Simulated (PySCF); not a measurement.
Compound: C₄H₃F₃Si.
SMILES with atom numbers: `[CH2:1]=[C:2]([F:3])[C:4]#[C:5][SiH:6]([F:7])[F:8]` (hydrogens: H9, H10 on C1; H11 on Si6)

Computed by this run: PBE0-D3(BJ)/def2-SVP geometry optimisation, gas phase (PySCF 2.14.0); density fitting, grid level 1; the optimiser is geomeTRIC in internal coordinates, started from a GFN2-xTB structure with every atom displaced at random (about 0.01 Å).

Geometry at step 1:
```
atom  x, y, z in Å
C1     -1.5838    0.9146    2.1169
C2     -1.2830   -0.1883    1.4192
F3     -1.7913   -1.3651    1.7637
C4     -0.3979   -0.2418    0.3088
C5      0.4203   -0.3172   -0.5969
Si6     1.7204   -0.4105   -1.8594
F7      3.1108   -0.0039   -1.1526
F8      1.3854    0.6337   -3.0403
H9     -1.1449    1.8688    1.8354
H10    -2.2528    0.8516    2.9713
H11     1.8570   -1.7608   -2.4314
```

**Question.** What forces act on the atoms?

**Answer.** 
```
atom  Fx (eV/Å)  Fy (eV/Å)  Fz (eV/Å)
  C1      0.169     -0.195     -0.273
  C2     -0.121      0.363      0.253
  F3     -0.144     -0.277      0.025
  C4      0.410     -0.077     -0.247
  C5     -0.223      0.138      0.170
 Si6     -0.101     -0.162      0.080
  F7     -0.066      0.119     -0.189
  F8      0.169     -0.004      0.130
  H9     -0.008      0.082     -0.018
 H10     -0.100      0.002      0.117
 H11      0.015      0.008     -0.048
```

The largest, 0.48 eV/Å, acts on C4; the rms over all components is 0.170 eV/Å. The forces sum to zero within rounding, as they must for an isolated molecule in no field.

**Question.** Give the force on C4 in Eh/bohr and in nN.

**Answer.** 0.485 eV/Å ÷ 51.422 = 0.00943 Eh/bohr, and 0.485 eV/Å × 1.602 = 0.78 nN.

**Question.** How far is this geometry from the end of the optimisation?

**Answer.** 0.023 eV above it, and 0.099 Å rms away after alignment. The bonds farthest from their final lengths, with half the difference of the two atoms' forces along the bond (positive lengthens):

```json
{"bond": "C2–F3", "now (Å)": "1.327", "final (Å)": "1.334", "force along bond (eV/Å)": "+0.26"}
{"bond": "C2–C4", "now (Å)": "1.421", "final (Å)": "1.426", "force along bond (eV/Å)": "+0.37"}
{"bond": "C1–H10", "now (Å)": "1.087", "final (Å)": "1.091", "force along bond (eV/Å)": "+0.23"}
{"bond": "C1=C2", "now (Å)": "1.339", "final (Å)": "1.335", "force along bond (eV/Å)": "-0.40"}
{"bond": "C4≡C5", "now (Å)": "1.223", "final (Å)": "1.220", "force along bond (eV/Å)": "-0.37"}
{"bond": "Si6–F7", "now (Å)": "1.612", "final (Å)": "1.609", "force along bond (eV/Å)": "-0.01"}
```

The angle farthest from its final value is C2–C4–C5, 176.2° against 179.3°.

The cost below is that of the whole optimisation. Time: 77 s of wall time; peak memory 0.54 GiB. Hardware: an Arm Neoverse V2 with one thread, shared host with 32 logical CPUs at a one-minute load of 20.
